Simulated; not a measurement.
Q: Coulomb parameter of the 4f shell of the erbium ion Er+ in the model configuration [Xe] 4f10.5 6s1 6p1.5, as a second difference U = [E(n + 0.5) + E(n - 0.5) - 2 E(n)] / (0.5)^2 with all orbitals relaxed. "Bare": the charge of the atom changes with n. "Screened": the 6p shell takes up the change at fixed total charge, which measures U(4f,4f) + U(6p,6p) - 2 U(4f,6p). Calculated with a radial shooting solver on a logarithmic mesh with Libxc functionals: scalar-relativistic Kohn-Sham, r2SCAN, spin-unpolarised, spherical densities, finite nucleus; meta-GGA in the generalised Kohn-Sham scheme; Fermi nuclear charge, rms radius 5.2516 fm. Estimate both.

A: U(bare) = 17.898 eV, U(screened by 6p) = 10.032 eV, against the Slater integral F0(4f,4f) = 33.834 eV with frozen orbitals.

Cost: 5 timed runs behind this took 0.18 to 0.21 s of wall time each (median 0.18 s), on one thread (processor not recorded).
